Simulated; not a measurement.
Reactions of `Cl[SiH2]I`.

Gas-phase electronic energies from the program, PBE0-D4/def2-TZVP geometries. CCSD(T)/CBS is the MP2 limit (def2-TZVPP, def2-QZVPP) plus CCSD(T) − MP2 in def2-TZVPP, frozen cores. This one scheme is used for every species. Double bonds are as drawn, so ΔE can hold a change between cis and trans. def2 core potentials past Kr. For Ge, I outer-core shells are correlated without core-valence functions, which leaves a few kJ/mol of doubt a bond. Scalar relativity is left out up to krypton. One conformer a species, not always the lowest. Close contacts that the SMILES don't draw, and that count in the energies: I···B 2.50 Å in `BCI`.

(1) Order these by ΔE at CCSD(T)/CBS, lowest first. (An estimate is asked.)
A. `Cl[SiH2]I` + `N/C=C/[CH2][AlH2]` → `N/C=C\[SiH2]I` + `[AlH2][CH2]Cl`
B. `Cl[SiH2]I` + `B[CH2][GeH2][F]` → `[F][GeH2][SiH2]Cl` + `BCI`
C. `Cl[SiH2]I` + `CC(F)CF` → `F[SiH](Cl)I` + `CC(C)F`
D. `Cl[SiH2]I` + `C#COC` → `CO[SiH](Cl)I` + acetylene
E. `Cl[SiH2]I` + `C[SiH3]` → `[SiH3]C[SiH2]I` + HCl
F. `Cl[SiH2]I` + CH₃NH₂ → `N[SiH2]I` + `CCl`
G. `Cl[SiH2]I` + `BCBCC` → `CC[SiH2]I` + `BCBCl`
H. `Cl[SiH2]I` + `C=C=C([SiH3])CCl` → `ClC[SiH](Cl)I` + `C=C=C[SiH3]`

Largest T1 diagnostic: 0.013, for `C#C`.

Answers

(1) C (-55.0 kcal/mol), D (-46.1 kcal/mol), H (-7.9 kcal/mol), G (-1.5 kcal/mol), F (+4.1 kcal/mol), E (+19.4 kcal/mol), B (+25.7 kcal/mol), A (+28.9 kcal/mol).

Wall-clock times of runs on species here (2 to 15 atoms): PBE0-D4/def2-TZVPP single point (25 runs), 0.2 to 8.5 s each on 2 to 4 threads, plus one NVIDIA H100 GPU for one of the runs; PBE0-D4/def2-TZVP vibrational analysis (18 runs), 1.5 s to 4.9 min each on 2 to 4 threads. They ran on various AMD EPYC, Arm Neoverse and Intel Xeon processors (where recorded). Some hosts and some GPUs were shared, and the program was a development build.
